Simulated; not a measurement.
Ra I, configuration [Rn] 6d1 7s1 (not the ground configuration). Method: scalar-relativistic Kohn-Sham, PBE, spin-polarised, spherical densities, point nucleus; open shells are filled with parallel spins first (spin-orbit coupling, left out, can overturn this in heavy ions); computed with a radial shooting solver on a logarithmic mesh with Libxc functionals.

Radial electron density D(r) = 4 pi r^2 rho(r):

```
   r/bohr * D(r) (the largest magnitude, 171, reaches the edge; | marks zero)
0.0009264 |    *
 0.001286 |       *
 0.001771 |           *
 0.002458 |                *
 0.003386 |                       *
   0.0047 |                              *
 0.006524 |                                     *
 0.008985 |                                       *
  0.01247 |                                      *
  0.01718 |                                   *
  0.02384 |                                     *
   0.0331 |                                                *
  0.04558 |                                                      *
  0.06328 |                                               *
  0.08714 |                                           *
    0.121 |                                                   *
   0.1679 |                                         *
   0.2313 |                              *
    0.321 |                                    *
   0.4421 |                      *
   0.6137 |           *
    0.852 |        *
    1.173 |    *
    1.629 | *
    2.243 |*
    3.114 *
    4.322 *
    5.952 *
    8.263 *
    11.38 *
     15.8 *
```

D(r) has 4 maxima, at r = 0.00935, 0.0452, 0.126, 0.313 bohr, and minima at 0.0185, 0.0798, 0.224 bohr, inside which lie 1.85, 10.90, 30.09 electrons.

Run time: the calculation behind this took 0.44 s of wall time on one thread (processor not recorded).
